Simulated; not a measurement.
Hs4+, configuration [Hg] 5f14 6p5 6d5 (not the ground configuration). Calculated with a radial shooting solver on a logarithmic mesh with Libxc functionals: Dirac Kohn-Sham, AM05, spin-unpolarised, spherical densities, finite nucleus; open shells fill j = l - 1/2 first; Fermi nuclear charge, rms radius 5.97 fm (estimated from 0.836 A^(1/3) + 0.57 fm).

Unscreened Slater integrals over Kohn-Sham orbitals (hartree). Large and small components are both included.

| integral | value |
|---|---|
| F0(6d5/2,6d5/2) | 0.50605 |
| F2(6d5/2,6d5/2) | 0.27486 |
| F4(6d5/2,6d5/2) | 0.18595 |
| F0(6d5/2,6d3/2) | 0.51813 |
| F2(6d5/2,6d3/2) | 0.28048 |
| G2(6d5/2,6d3/2) | 0.27929 |
| G4(6d5/2,6d3/2) | 0.18902 |
| F0(6d5/2,6p3/2) | 0.56875 |
| F2(6d5/2,6p3/2) | 0.28849 |
| G1(6d5/2,6p3/2) | 0.33337 |
| G3(6d5/2,6p3/2) | 0.21071 |
| F0(6d5/2,5f7/2) | 0.62445 |
| F2(6d5/2,5f7/2) | 0.19247 |
| F4(6d5/2,5f7/2) | 0.097383 |
| G1(6d5/2,5f7/2) | 0.071624 |
| G3(6d5/2,5f7/2) | 0.063005 |
| G5(6d5/2,5f7/2) | 0.050385 |
| F0(6d3/2,6d3/2) | 0.53146 |
| F2(6d3/2,6d3/2) | 0.28816 |
| F0(6d3/2,6p3/2) | 0.58806 |
| F2(6d3/2,6p3/2) | 0.30565 |
| G1(6d3/2,6p3/2) | 0.36825 |
| G3(6d3/2,6p3/2) | 0.23212 |
| F0(6d3/2,5f7/2) | 0.65201 |
| F2(6d3/2,5f7/2) | 0.21184 |
| G3(6d3/2,5f7/2) | 0.074522 |
| G5(6d3/2,5f7/2) | 0.058984 |
| F0(6p3/2,6p3/2) | 0.67518 |
| F2(6p3/2,6p3/2) | 0.37139 |
| F0(6p3/2,5f7/2) | 0.79203 |
| F2(6p3/2,5f7/2) | 0.31728 |
| G2(6p3/2,5f7/2) | 0.15590 |
| G4(6p3/2,5f7/2) | 0.12344 |
| F0(5f7/2,5f7/2) | 1.1170 |
| F2(5f7/2,5f7/2) | 0.56592 |
| F4(5f7/2,5f7/2) | 0.37542 |
| F6(5f7/2,5f7/2) | 0.27817 |

Timing: the calculation behind this needed 0.22 s of wall time on one thread (processor not recorded).
